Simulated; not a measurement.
Reactions of CH8ClNSi2, SMILES `N[SiH]([SiH3])CCl`.

Computed with an electronic-structure code on PBE0-D4/def2-TZVP structures; ΔE is electronic, products minus reactants. CCSD(T)/CBS adds triple-zeta CCSD(T) − MP2 to the extrapolated MP2 energy (def2 sets, frozen cores). This one scheme is used for every species. DFT in def2-TZVPP. For Ga, Ge, Se outer-core shells are correlated without core-valence functions, which leaves a few kJ/mol of doubt a bond. Scalar relativity is left out up to krypton. One conformer a species, not always the lowest. Close contacts that the SMILES don't draw, and that count in the energies: Cl···Al 2.56 Å in `[AlH2][SiH]([SiH3])CCl`.

```json
{"reaction": "`N[SiH]([SiH3])CCl` → `C[SiH2]N[SiH2]Cl`", "ωB97M-V (kcal/mol)": "-59.5", "r2SCAN-D4 (kcal/mol)": "-58.0", "MP2/CBS(def2) (kcal/mol)": "-61.8", "PBE-D4 (kcal/mol)": "-52.6", "CCSD(T)/CBS(def2) (kcal/mol)": "-58.7"}
{"reaction": "`N[SiH]([SiH3])CCl` + `C=C(Cl)[SeH]` → `N[SiH](Cl)CCl` + `C=C([SiH3])[SeH]`", "ωB97M-V (kcal/mol)": "-45.6", "r2SCAN-D4 (kcal/mol)": "-43.6", "MP2/CBS(def2) (kcal/mol)": "-47.1", "PBE-D4 (kcal/mol)": "-39.4", "CCSD(T)/CBS(def2) (kcal/mol)": "-45.0"}
{"reaction": "`N[SiH]([SiH3])CCl` → `CN[SiH]([SiH3])Cl`", "ωB97M-V (kcal/mol)": "-24.8", "r2SCAN-D4 (kcal/mol)": "-25.2", "MP2/CBS(def2) (kcal/mol)": "-25.1", "PBE-D4 (kcal/mol)": "-24.3", "CCSD(T)/CBS(def2) (kcal/mol)": "-24.6"}
{"reaction": "`N[SiH]([SiH3])CCl` → `N[SiH2]CCl` + `[SiH2]`", "ωB97M-V (kcal/mol)": "53.5", "r2SCAN-D4 (kcal/mol)": "61.0", "MP2/CBS(def2) (kcal/mol)": "59.0", "PBE-D4 (kcal/mol)": "59.2", "CCSD(T)/CBS(def2) (kcal/mol)": "55.4"}
{"reaction": "`N[SiH]([SiH3])CCl` + H₂S → `N[SiH](S)CCl` + SiH₄", "ωB97M-V (kcal/mol)": "-19.8", "r2SCAN-D4 (kcal/mol)": "-18.9", "MP2/CBS(def2) (kcal/mol)": "-21.0", "PBE-D4 (kcal/mol)": "-16.7", "CCSD(T)/CBS(def2) (kcal/mol)": "-18.7"}
{"reaction": "`N[SiH]([SiH3])CCl` + `FBN[SiH3]` → `FBN([SiH3])[SiH3]` + `N[SiH2]CCl`", "ωB97M-V (kcal/mol)": "-12.6", "r2SCAN-D4 (kcal/mol)": "-10.3", "MP2/CBS(def2) (kcal/mol)": "-13.8", "PBE-D4 (kcal/mol)": "-6.9", "CCSD(T)/CBS(def2) (kcal/mol)": "-12.1"}
{"reaction": "`N[SiH]([SiH3])CCl` + `[AlH3]` → `[AlH2][SiH]([SiH3])CCl` + NH₃", "ωB97M-V (kcal/mol)": "4.1", "r2SCAN-D4 (kcal/mol)": "1.0", "MP2/CBS(def2) (kcal/mol)": "4.3", "PBE-D4 (kcal/mol)": "-2.2", "CCSD(T)/CBS(def2) (kcal/mol)": "2.8"}
{"reaction": "`N[SiH]([SiH3])CCl` + `BC` → `BCCCl` + `N[SiH2][SiH3]`", "ωB97M-V (kcal/mol)": "9.2", "r2SCAN-D4 (kcal/mol)": "9.4", "MP2/CBS(def2) (kcal/mol)": "9.5", "PBE-D4 (kcal/mol)": "9.3", "CCSD(T)/CBS(def2) (kcal/mol)": "8.9"}
{"reaction": "`N[SiH]([SiH3])CCl` + `[OH][Ge][OH]` → `[OH][Ge][O][SiH3]` + `N[SiH2]CCl`", "ωB97M-V (kcal/mol)": "-26.9", "r2SCAN-D4 (kcal/mol)": "-25.2", "MP2/CBS(def2) (kcal/mol)": "-28.1", "PBE-D4 (kcal/mol)": "-20.2", "CCSD(T)/CBS(def2) (kcal/mol)": "-26.6"}
{"reaction": "`N[SiH]([SiH3])CCl` + `[CH3][GaH][CH]=O` → `N[SiH](C=O)CCl` + `[CH3][GaH][SiH3]`", "ωB97M-V (kcal/mol)": "-8.4", "r2SCAN-D4 (kcal/mol)": "-7.5", "MP2/CBS(def2) (kcal/mol)": "-7.4", "PBE-D4 (kcal/mol)": "-6.7", "CCSD(T)/CBS(def2) (kcal/mol)": "-7.5"}
```

Largest T1 diagnostic: 0.015, for `[CH3][GaH][CH]=O`.

Wall-clock times of runs on species here (3 to 13 atoms): PBE-D4/def2-TZVPP single point (24 runs), 0.2 to 6 s each on 2 to 4 threads, plus one NVIDIA H100 GPU for one of the runs; PBE0-D4/def2-TZVPP single point (24 runs), 0.25 to 7.5 s each on 2 to 4 threads, plus one NVIDIA H100 GPU for one of the runs; B97M-V/def2-TZVPP single point (20 runs), 0.55 to 23 s each on 2 to 4 threads; wB97M-V/def2-TZVPP single point (24 runs), 0.7 to 19 s each on 2 to 4 threads, plus one NVIDIA H100 GPU for one of the runs; CCSD(T)/def2-TZVPP single point (24 runs), 0.3 s to 7.6 min each on 2 to 4 threads, plus one NVIDIA H100 GPU for 2 of the runs; PBE0-D4/def2-TZVP vibrational analysis (19 runs), 0.9 s to 6.6 min each on 2 to 4 threads. They ran on various AMD EPYC, Arm Neoverse and Intel Xeon processors (where recorded). Some hosts and some GPUs were shared with other jobs. The program was a development build.
